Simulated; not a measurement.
Results of a calculation; reference values are marked as such.
The bohrium ion Bh12+, configuration [Hg] 5f9 6p5 7p1 (not the ground configuration).

Level of theory: Dirac Kohn-Sham, PBE, spin-unpolarised, spherical densities, finite nucleus; open shells fill j = l - 1/2 first; Fermi nuclear charge, rms radius 5.97 fm (estimated from 0.836 A^(1/3) + 0.57 fm) (a radial shooting solver on a logarithmic mesh with Libxc functionals).

Energy parts (eV):
| part | energy |
|---|---|
| total | -1135976.13 |
| kinetic | 1546314.66 |
| electron-nucleus | -3054558.54 |
| Hartree | 389435.12 |
| exchange-correlation | -17167.37 |

Orbitals (lengths in bohr, moments of r in powers of bohr; <r^-3> diverges for s and p1/2):
orbital  occ.  eigenvalue (eV)       <r^4>  <r^-3>   <1/r>
1s1/2       2        -169478.7   8.338e-08       -   166.1
2s1/2       2        -33867.40  0.00001033       -   43.79
2p1/2       2        -32926.64   5.529e-06       -   44.11
2p3/2       4        -24537.00  0.00001446   62090   27.22
3s1/2       2        -9123.051   0.0003693       -   15.53
3p1/2       2        -8670.821   0.0003015       -   15.52
3p3/2       4        -6663.703   0.0006031   16500   11.02
3d3/2       4        -5954.770   0.0003668    2979   10.92
3d5/2       6        -5592.515   0.0004400    2063   10.19
4s1/2       2        -2698.818    0.007007       -   6.641
4p1/2       2        -2481.571    0.006827       -   6.552
4p3/2       4        -1919.737     0.01246    4735   5.019
4d3/2       4        -1580.022     0.01202   829.0   4.850
4d5/2       6        -1484.948     0.01396   554.7   4.589
4f5/2       6        -1038.347     0.01191   148.5   4.369
4f7/2       8        -1010.892     0.01277   135.7   4.271
5s1/2       2        -832.5141      0.1042       -   3.064
5p1/2       2        -737.9232      0.1154       -   2.961
5p3/2       4        -580.8044      0.2066    1325   2.375
5d3/2       4        -441.5062      0.2766   208.8   2.180
5d5/2       6        -418.0300      0.3207   137.7   2.077
5f5/2       6        -254.0353      0.6322   27.71   1.739
5f7/2       3        -249.0551      0.6770   25.09   1.703
6s1/2       2        -299.0010       1.526       -   1.434
6p1/2       2        -263.5899       1.905       -   1.347
6p3/2       3        -223.8888       3.263   337.5   1.125
6d3/2       0        -175.5391       5.459   47.90  0.9818
6d5/2       0        -170.1370       6.154   32.06  0.9475
6f5/2       0        -118.8790       15.52   6.007  0.7534
6f7/2       0        -117.7918       16.19   5.540  0.7450
7s1/2       0        -149.0118       15.91       -  0.7659
7p1/2       1        -134.8682       20.31       -  0.7205
7p3/2       0        -120.8944       30.70   124.2  0.6354

The highest occupied level is 7p1/2 at -134.87 eV. The configuration is held as typed, so some empty levels lie below it. Summed over all electrons, <r^2> = 29.12 bohr^2, which gives a Langevin (diamagnetic) susceptibility term of -23.1 x 10^-6 cm^3/mol.

The run behind this took 0.31 s on one thread (processor not recorded).
